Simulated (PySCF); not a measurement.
## Simulated absorption spectrum

Species: CH12SSi4.
Bonds: Si1–S2, S2–Si3, Si3–C4, C4–Si5, C4–Si6. Hydrogens: H7, H8, H9 on Si1; H10, H11 on Si3; H12 on C4; H13, H14, H15 on Si5; H16, H17, H18 on Si6.

Computed, not measured: PySCF, TDDFT PBE0/def2-SVPD, vertical, gas phase, core orbitals frozen in the response. One conformer (not necessarily the lowest) at the PBE0-D3(BJ)/def2-SVP geometry, without solvent, vibrations or thermal averaging. Torsions of this conformer, `[SiH3:1][S:2][SiH2:3][CH:4]([SiH3:5])[SiH3:6]`: Si1–S2–Si3–C4 -146°, S2–Si3–C4–Si5 169°.

Each state is given a Gaussian of 0.3 eV full width at half maximum, with ε(max) = 2.175×10⁸ f / Δν̃ (Δν̃ the width in cm⁻¹). The width is an assumption, not a result. The curve ends short of the highest state used, and states not computed would add to its high-energy end.

E (eV), ε (L mol⁻¹ cm⁻¹) and a bar:
```
     5.39          3 
     5.42          8 
     5.44         13 
     5.47         26 
     5.49         41 #
     5.52         77 #
     5.55        135 ##
     5.57        192 ###
     5.60        308 ####
     5.62        411 ######
     5.65        604 #########
     5.68        840 ############
     5.70       1015 ###############
     5.73       1290 ###################
     5.75       1468 #####################
     5.78       1705 #########################
     5.80       1829 ##########################
     5.83       1944 ############################
     5.86       1961 ############################
     5.88       1916 ############################
     5.91       1773 ##########################
     5.93       1638 ########################
     5.96       1396 ####################
     5.99       1134 ################
     6.01        964 ##############
     6.04        731 ##########
     6.06        597 #########
     6.09        439 ######
     6.11        362 #####
     6.14        294 ####
     6.17        280 ####
     6.19        301 ####
     6.22        373 #####
     6.24        447 ######
     6.27        591 ########
     6.30        760 ###########
     6.32        879 #############
     6.35       1049 ###############
     6.37       1149 #################
     6.40       1264 ##################
     6.42       1312 ###################
     6.45       1339 ###################
     6.48       1320 ###################
     6.50       1292 ###################
     6.53       1244 ##################
     6.55       1221 ##################
     6.58       1214 #################
     6.61       1255 ##################
     6.63       1309 ###################
     6.66       1423 #####################
     6.68       1515 ######################
     6.71       1660 ########################
     6.73       1755 #########################
     6.76       1885 ###########################
     6.79       2004 #############################
     6.81       2081 ##############################
```

Q: Where are the band maxima, and which computed states make them?

A: 212 nm (5.85 eV), ε about 2000, made up of S1 (94%); 192 nm (6.45 eV), ε about 1300, made up of S3 (94%) (ε in L mol⁻¹ cm⁻¹; maxima over ε = 5, shares over 10%). At its high-energy end, 6.81 eV, the curve is still rising (ε about 2100, from S4, S5 and S6). The states used: S1 5.84 eV (f 0.021); S2 5.97 eV (f 0.0022); S3 6.43 eV (f 0.014); S4 6.76 eV (f 0.017); S5 7.00 eV (f 0.012); S6 7.04 eV (f 0.015); S7 7.21 eV (f 0.045); S8 7.35 eV (f 0.0087); S9 7.36 eV (f 0.012); S10 7.41 eV (f 0.0046).

Q: Coming from long wavelengths, where does ε first pass 100 L mol⁻¹ cm⁻¹?

A: At about 224 nm (5.53 eV), 0.31 eV below S1.

Q: On this curve, what absorbance would a 10⁻³ mol/L sample give at 222 nm over a 1 cm path?

A: 222 nm is 5.585 eV, where ε is about 240 L mol⁻¹ cm⁻¹, so A = ε c l ≈ 0.24 (Beer–Lambert, with the gas-phase spectrum and the assumed width).

Q: What would ε be at 5.85 eV, the highest of these maxima, with half the width (0.15 eV)?

A: About 3720 L mol⁻¹ cm⁻¹ against 1970, a factor of about 1.9; a lone state at its own centre would give exactly 2.

All these states lie below the vertical ionisation energy of 9.24 eV (ΔSCF).

The TDDFT PBE0/def2-SVPD run behind this (18 atoms in its input) took 1.7 min on one thread of Arm Neoverse V1, with a peak memory of 1.1 GiB. The host was shared with other jobs, which can slow a run.
